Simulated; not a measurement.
`O[SiH2][SiH2]CCl` + `[ZnH2]` → `O[SiH2][SiH2][ZnH]` + `CCl`  (formal exchange of groups at the Si–C bond)

Computed with an electronic-structure code on PBE0-D4/def2-TZVP structures; ΔE is electronic, products minus reactants. CCSD(T)/CBS adds triple-zeta CCSD(T) − MP2 to the extrapolated MP2 energy (def2 sets, frozen cores). This one scheme is used for every species. Functionals use def2-TZVPP. HSE06 is defined as in plane-wave codes. Scalar relativity is left out up to krypton. One conformer a species, not always the lowest.

`O[SiH2][SiH2]CCl`:

```xyz
12

O    -2.610    0.092   -1.198
Si   -0.964    0.268   -1.191
Si   -0.014   -0.428    0.845
C     1.723    0.301    1.012
Cl    2.669   -0.111   -0.449
H    -2.961   -0.798   -1.215
H    -0.344   -0.474   -2.324
H    -0.719    1.722   -1.370
H     0.086   -1.912    0.926
H    -0.829    0.044    2.003
H     1.699    1.388    1.087
H     2.263   -0.092    1.874
```

`[ZnH2]`:

```xyz
3

Zn    0.000    0.000    0.000
H    -0.735   -1.304   -0.379
H     0.735    1.304    0.379
```

`O[SiH2][SiH2][ZnH]`:

```xyz
10

O     0.404   -0.246   -2.209
Si    1.108    0.374   -0.843
Si    0.132   -0.427    1.133
Zn   -2.219   -0.103    1.253
H    -0.498    0.014   -2.400
H     2.538   -0.014   -0.944
H     1.022    1.866   -0.835
H     0.468   -1.875    1.281
H     0.805    0.290    2.260
H    -3.759    0.120    1.303
```

`CCl`:

Z-matrix (Å, degrees):
```
C
Cl 1 1.773
H 1 1.088 2 108.6
H 1 1.087 2 108.7 3 -120.0
H 1 1.088 2 108.7 3 120.0
```

**Question.** Is it downhill or uphill in electronic energy at CCSD(T)/CBS, and by how much? (An estimate is asked.)

**Answer.** Computed: Downhill: ΔE = -45.2 kJ/mol.

**Question.** What do these levels give: PBE-D4, HSE06-D4, B2PLYP, revPBE, PBE0, HSE06, CAM-B3LYP, LC-ωPBE, HF/def2-TZVPP, MP2/def2-TZVPP, CCSD(T)/def2-TZVPP, HF/def2-QZVPP? (An estimate is asked.)

**Answer.** Computed: PBE-D4 -51.8, HSE06-D4 -51.3, B2PLYP -46.0, revPBE -60.1, PBE0 -55.1, HSE06 -55.2, CAM-B3LYP -43.7, LC-ωPBE -45.6, HF/def2-TZVPP -44.3, MP2/def2-TZVPP -38.9, CCSD(T)/def2-TZVPP -41.9, HF/def2-QZVPP -44.1 kJ/mol.

Largest T1 diagnostic among the species: 0.016.

Leaving LDA and LC-ωPBE aside and taking each functional with its dispersion term where it has one, the values, not all of them listed here, spread over 12.4 kJ/mol, from PBE-D4 to CAM-B3LYP-D4. LDA lies +9.7 kJ/mol from PBE without D4. The D4 term adds +7.7 kJ/mol with B3LYP and +4.2 kJ/mol with PBE0; it sums over pairs of atoms, weighted by their polarisabilities, and B3LYP, whose exchange is more repulsive, gets the larger term.

B3LYP here is the variant with VWN-RPA as its local correlation; programs differ in this.

Wall-clock times of runs on species here (3 to 12 atoms): HSE06-D4/def2-TZVPP single point, 1.6 s on 2 threads; LC-wPBE/def2-TZVPP single point (3 runs), 1.6 to 3.3 s each on 2 to 4 threads; PBE0-D4/def2-TZVPP single point (4 runs), 0.75 to 7 s each on 2 to 4 threads; PBE0-D4/def2-TZVP relaxation (4 runs), 3.4 to 51 s each on 2 to 4 threads; MP2/def2-QZVPP single point, 32 s on 4 threads; CCSD(T)/def2-TZVPP single point (2 runs), 3 s to 4.5 min each on 2 to 4 threads. The processor was Arm Neoverse V1 (where recorded). Some hosts were shared with other jobs. The program was a development build.
